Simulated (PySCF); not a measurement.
**Atomic charges by several schemes**

AlBr4 (charge -1).
Numbering: `[Br:1][Al-:2]([Br:3])([Br:4])[Br:5]`

Cartesian coordinates in Å at the PBE0-D3(BJ)/def2-SVP level; atoms count from 1:
```xyz
5
AlBr4 angstrom
Br    -1.817   -0.921   -1.115
Al     0.000    0.008   -0.007
Br    -0.339    2.286    0.300
Br     1.926   -0.319   -1.258
Br     0.247   -1.049    2.046
```

Density: PBE0/pcSseg-1 (PySCF); schemes: Mulliken, IAO, Hirshfeld and ESP-fitted. Geometry: PBE0-D3(BJ)/def2-SVP; no solvent, vibrations or thermal averaging. The calculation is non-relativistic, for bromine too. The pcSseg-1 basis has no diffuse functions, a weakness for an anion.

Q: What partial charge does each atom carry?

A: In e; atoms taken as equivalent share a row and are averaged (×n: the atom named and its like, n in all):

```csv
atom,environment,Mulliken,IAO,Hirshfeld,ESP-fitted
Br1/Br3/Br4/Br5,bromine bonded to Al,-0.495,-0.402,-0.306,-0.319
Al2,aluminium bonded to 4 Br,+0.979,+0.608,+0.224,+0.276
```

Mean size of the charges over all atoms: Mulliken 0.592 e, IAO 0.443 e, ESP-fitted 0.310 e, Hirshfeld 0.290 e. Each set sums to the total charge, -1, to within 0.001 e. The Mulliken scheme gives each basis function's population to the atom it is centred on and halves the overlap population of two atoms between them. The ESP scheme is a least-squares fit of atom-centred charges to the potential on four shells outside the van der Waals surface, with the total charge fixed.

Lowest charge. All schemes agree: Mulliken Br1/Br3/Br4/Br5 (-0.495); IAO Br1/Br3/Br4/Br5 (-0.402); Hirshfeld Br1/Br3/Br4/Br5 (-0.306); ESP-fitted Br1/Br3/Br4/Br5 (-0.319).

Highest charge. All schemes agree: Mulliken Al2 (+0.979); IAO Al2 (+0.608); Hirshfeld Al2 (+0.224); ESP-fitted Al2 (+0.276).

Q: How many electrons does the IAO scheme count on Al2?

A: Z − q = 13 − (+0.608) = 12.392.

Q: Sum the charges by element, for elements with more than one atom.

A: 
```
element  atoms  Mulliken     IAO  Hirshfeld  ESP-fitted
     Br      4    -1.979  -1.607     -1.224      -1.276
```

Timing: the PBE0/pcSseg-1 NMR shielding run behind this (5 atoms in its input) took 28 s on one thread (processor not recorded).
